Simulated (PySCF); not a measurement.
Metal–ligand bonds in Zn(CH3)1–Y. Gas-phase values, no solvent. One relaxed conformer stands for each flexible species; it need not be the lowest. Multiplicities are imposed; where one is given, others were not computed. Strings in code marks are SMILES.

These are PBE-D3(BJ)/def2-TZVP // PBE-D3(BJ)/def2-SVP run with PySCF values and carry that method's errors. All candidates: neutral, multiplicity 1. 

The HOMO–LUMO gap comes out as 5.19 eV and the HOMO is -6.36 eV. The LUMO is -1.17 eV.

**Question.** Name which member has these values.
A) [Zn(CH3)(N(CH3)2)]
B) [Zn(CH3)(OH)]
C) [Zn(CH3)(OCH3)]
D) [Zn(CH3)(NH2)]

**Answer.** B, [Zn(CH3)(OH)]. The others give [Zn(CH3)(NH2)]: 4.57 eV, -5.39 eV, -0.82 eV; [Zn(CH3)(OCH3)]: 4.49 eV, -5.62 eV, -1.13 eV; [Zn(CH3)(N(CH3)2)]: 3.58 eV, -4.35 eV, -0.77 eV
